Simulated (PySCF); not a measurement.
[Ce(amd)]2+ at several levels of theory

Computed with PySCF 2.14.0 (density fitting, no spin-orbit coupling) at the geometry relaxed with r2SCAN:

```xyz
7
[Ce(amd)]2+ (singlet in the valence; each metal's 4f electrons, 1 of them, lie in its core potential, out of spins and levels)
Ce    0.0000    0.0000   -0.3106
N     1.1300    0.0000    1.6678
N    -1.1300    0.0000    1.6678
C     0.0000    0.0000    2.3875
H     0.0000    0.0000    3.4922
H     2.0181    0.0000    2.1778
H    -2.0181    0.0000    2.1778
```

```tsv
level	basis	state	HOMO (eV)	gap (eV)	charge on Ce1 (e)	population of f-type functions on Ce1 (polarisation alone where 4f lies in the core)	dipole about the centre of mass (D)	largest force component (eV/Å)
r2SCAN	Ce lcecp-1-SVP with ECP47, N def2-SVP, C def2-SVP, H def2-SVP	singlet	-16.21	3.75	1.83	0.05	0.62	0.01
wB97X	the same	singlet	-19.27	9.51	1.88	0.06	1.24	0.18
B3LYP	the same	singlet	-16.92	4.58	1.79	0.05	0.58	0.14
TPSSh	the same	singlet	-16.45	4.15	1.82	0.05	0.60	0.27
r2SCAN	Ce lcecp-1-TZVP with ECP47, N def2-TZVP, C def2-TZVP, H def2-TZVP	singlet	-16.12	3.82	2.04	0.06	0.73	0.42
```

In the lcecp rows the 4f levels are missing from HOMO and gap, and the state counts the valence alone.

Charges are Mulliken's, which hang on the basis. The relaxation used the grid (50, 194), these runs (75, 302) or, all-electron (x2c bases, spin-free X2C Hamiltonian), (99, 590).

Question: What does revPBE with Ce lcecp-1-SVP with ECP47, N def2-SVP, C def2-SVP, H def2-SVP give here?

Answer: state singlet, HOMO (eV) -16.04, gap (eV) 3.24, charge on Ce1 (e) 1.74, population of f-type functions on Ce1 (polarisation alone where 4f lies in the core) 0.05, dipole about the centre of mass (D) 0.25, largest force component (eV/Å) 0.36. Time: 3.4 s on 2 threads of AMD EPYC 9B45 (Zen 5) (shared host), from an already converged density.

In the first row's basis the gap widens with exact exchange: 3.2 to 3.8 eV for revPBE, r2SCAN (none); 4.1 to 4.6 eV for TPSSh, B3LYP (a fixed share); 9.5 eV for wB97X (rising or full at long range).

No frequency check is given that shows the relaxed geometry to be a minimum. An lcecp potential fixes the number of 4f electrons, so in runs with it no electron can move into or out of that shell.
